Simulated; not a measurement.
The same substitution along the group O, S, Se, Te.

Calculated with an electronic-structure code (gas phase, PBE0-D4/def2-TZVP geometries, no zero-point term in ΔE). CCSD(T)/CBS adds triple-zeta CCSD(T) − MP2 to the extrapolated MP2 energy (def2 sets, frozen cores). This one scheme is used for every species. def2 core potentials past Kr. For Te outer-core shells are correlated without core-valence functions, which leaves a few kJ/mol of doubt a bond. Each species was taken in one conformer, which may not be the lowest.

Q: Order these by ΔE at CCSD(T)/CBS, lowest first. (Estimate.)
A. `CC[Te][SiH3]` + `CCN` → `CCNCC` + `[SiH3][TeH]`
B. `CCS[SiH3]` + `CCN` → `CCNCC` + `[SiH3]S`
C. `CCO[SiH3]` + `CCN` → `CCNCC` + `O[SiH3]`

A: C (-4.3 kcal/mol), B (+3.7 kcal/mol), A (+7.5 kcal/mol).

Largest T1 diagnostic: 0.011, for `[SiH3]S`.

Wall-clock times of runs on species here: PBE0-D4/def2-TZVP vibrational analysis (8 runs), 22 s to 6.6 min each. They ran on 2 to 4 threads of Arm Neoverse V1 or Arm Neoverse V2 (where recorded). Some shared hosts; development build.
